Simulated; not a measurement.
Md4+, 97 electrons, occupied as [Rn] 5f11.

Method: scalar-relativistic Kohn-Sham, LDA (Slater exchange, Perdew-Wang correlation), spin-unpolarised, spherical densities, point nucleus; computed with a radial shooting solver on a logarithmic mesh with Libxc functionals.

Energy parts (eV):
| part | energy |
|---|---|
| total | -969634.20 |
| kinetic | 1198709.08 |
| electron-nucleus | -2504771.94 |
| Hartree | 351197.07 |
| exchange-correlation | -14768.40 |

Orbitals (lengths in bohr, moments of r in powers of bohr; r(max) is where P^2 peaks):
[
 {"orbital": "1s", "occ.": "2", "eigenvalue (eV)": "-146635.6", "<r^2>": "0.0001978", "r(max)": "0.006747"},
 {"orbital": "2s", "occ.": "2", "eigenvalue (eV)": "-28490.89", "<r^2>": "0.002920", "r(max)": "0.04145"},
 {"orbital": "2p", "occ.": "6", "eigenvalue (eV)": "-22740.00", "<r^2>": "0.002776", "r(max)": "0.03661"},
 {"orbital": "3s", "occ.": "2", "eigenvalue (eV)": "-7435.320", "<r^2>": "0.01878", "r(max)": "0.1183"},
 {"orbital": "3p", "occ.": "6", "eigenvalue (eV)": "-5874.854", "<r^2>": "0.02107", "r(max)": "0.1237"},
 {"orbital": "3d", "occ.": "10", "eigenvalue (eV)": "-4726.435", "<r^2>": "0.01771", "r(max)": "0.1016"},
 {"orbital": "4s", "occ.": "2", "eigenvalue (eV)": "-2027.341", "<r^2>": "0.08503", "r(max)": "0.2623"},
 {"orbital": "4p", "occ.": "6", "eigenvalue (eV)": "-1520.502", "<r^2>": "0.1025", "r(max)": "0.2856"},
 {"orbital": "4d", "occ.": "10", "eigenvalue (eV)": "-1083.223", "<r^2>": "0.1107", "r(max)": "0.2880"},
 {"orbital": "4f", "occ.": "14", "eigenvalue (eV)": "-643.5373", "<r^2>": "0.1041", "r(max)": "0.2456"},
 {"orbital": "5s", "occ.": "2", "eigenvalue (eV)": "-505.8922", "<r^2>": "0.3437", "r(max)": "0.5319"},
 {"orbital": "5p", "occ.": "6", "eigenvalue (eV)": "-342.2156", "<r^2>": "0.4467", "r(max)": "0.5977"},
 {"orbital": "5d", "occ.": "10", "eigenvalue (eV)": "-191.1311", "<r^2>": "0.5982", "r(max)": "0.6651"},
 {"orbital": "6s", "occ.": "2", "eigenvalue (eV)": "-108.5488", "<r^2>": "1.598", "r(max)": "1.104"},
 {"orbital": "6p", "occ.": "6", "eigenvalue (eV)": "-68.9363", "<r^2>": "2.462", "r(max)": "1.335"},
 {"orbital": "5f", "occ.": "11", "eigenvalue (eV)": "-53.0304", "<r^2>": "1.188", "r(max)": "0.7943"}
]

The highest occupied level is 5f at -53.030 eV. For comparison, the ionisation energy in NIST's Atomic Spectra Database is 54 eV (theoretical). In exact Kohn-Sham theory the highest level is minus the ionisation energy, but local and semilocal functionals leave it too shallow, through self-interaction and a potential that decays too fast; potentials with the right tail come closer. Summed over all electrons, <r^2> = 44.10 bohr^2, which gives a Langevin (diamagnetic) susceptibility term of -34.9 x 10^-6 cm^3/mol.

Beside tabulated values, note that spin-unpolarised runs miss the spin-polarisation part of the exchange energy of open shells, and scalar-relativistic runs lack spin-orbit coupling.

Timing: the run behind this took 0.19 s on one thread (processor not recorded).
